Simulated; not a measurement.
BeMe(OMe) (C2H6BeO): single points at one geometry.

```yaml
crystal:
  periodic: [false, false, false]
  atoms:
    - {symbol: Be, position_ang: [0.026898, -0.185204, 0.533891]}
    - {symbol: C, position_ang: [0.111235, -0.734348, 2.127870]}
    - {symbol: H, position_ang: [-0.850483, -0.649677, 2.643898]}
    - {symbol: H, position_ang: [0.837728, -0.168393, 2.719735]}
    - {symbol: H, position_ang: [0.408566, -1.786331, 2.185371]}
    - {symbol: O, position_ang: [-0.041384, 0.266689, -0.777377]}
    - {symbol: C, position_ang: [-0.108898, 0.718889, -2.082818]}
    - {symbol: H, position_ang: [-1.048399, 1.254337, -2.261212]}
    - {symbol: H, position_ang: [-0.054794, -0.118344, -2.788015]}
    - {symbol: H, position_ang: [0.719521, 1.402382, -2.301343]}
basis:
  gaussian: {orbitals: STO-3G}
hamiltonian: {xc: hf}
scf: {omitted_lower_state_checks: [starts]}
output: {orbitals: {seedname: orbitals}}
```

```sh
$ dft run in.yaml --threads 4 --pin off --events-out ev --progress --plain --max-ram 3916MiB
```

Output, abridged:

```
Functional definition: HF
352 factors; integrals over basis functions are off by at most 6.3e-4 eV
mean field evaluation 1: about -4532.7942 eV, gradient 2.2e1 eV
mean field evaluation 2: about -4533.1015 eV, gradient 2.3e1 eV
mean field evaluation 4: about -4535.0698 eV, gradient 2.1e0 eV
mean field evaluation 8: about -4535.0899 eV, gradient 7.0e-2 eV
a density is far from that of the atoms, so the factors are made again for it
374 factors; integrals over basis functions are off by at most 3.7e-5 eV
mean field evaluation 16: about -4535.0910 eV, gradient 2.0e-5 eV
mean field -4535.09099432 eV, -166.6615200462 hartree, gradient 2.0e-5 eV, S^2 0.000000; 0 other end points of the search recorded, 0 dependent functions left out
reference -4535.09099432 eV, -166.6615200462 hartree; 15, 15 occupied and 11, 11 virtual orbitals, 374 factors
Total energy: -4535.09099432 eV, -166.6615200462 hartree
Checks for a lower state left out: starts
```

Hardware: 4 threads of Arm Neoverse V1 on a shared host. Wall time 0.25 s.

Geometry: r2SCAN-D4/def2-TZVP.
